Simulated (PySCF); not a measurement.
Isomers of C9H8S, from PBE0-D3(BJ)/def2-SVP geometry optimisation, gas phase in PySCF 2.14.0. One conformer each, no zero-point energy, no frequencies.

Task: Which is lower in electronic energy at this level?
A. 6-methylbenzo[b]thiophene (`CC1=CC=C2C=CSC2=C1`): A = 2667, B = 880.2, C = 664.6 MHz, dipole 0.63 D
B. `[CH:1]#[C:2][c:3]1[cH:4][cH:5][c:6]([S:7][CH3:8])[cH:9][cH:10]1` with C5–C6–S7–C8 180°: A = 4099, B = 559.4, C = 493.8 MHz, dipole 1.72 D

Result: A. That is `c1(ccc2c(c1)scc2)C` (6-methylbenzo[b]thiophene), 56.0 kcal/mol below the other.

| SMILES | mapped SMILES | E (Eh) | relative (kcal/mol) | relative (kJ/mol) | dipole (D) |
| --- | --- | --- | --- | --- | --- |
| Cc1ccc2ccsc2c1 | [CH3:1][c:2]1[cH:3][cH:4][c:5]2[cH:6][cH:7][s:8][c:9]2[cH:10]1 | -745.07275 | 0.0 | 0.0 | 0.63 |
| C#Cc1ccc(SC)cc1 | [CH:1]#[C:2][c:3]1[cH:4][cH:5][c:6]([S:7][CH3:8])[cH:9][cH:10]1 | -744.98356 | 56.0 | 234.2 | 1.72 |

As drawn, the higher has a C≡C bond, which the lower lacks.

Timing: of two timed runs behind this (PBE0-D3(BJ)/def2-SVP geometry optimisation; inputs of 18 atoms), the shorter took 89 s of wall time and the longer 3.2 min, on one thread (processor not recorded).
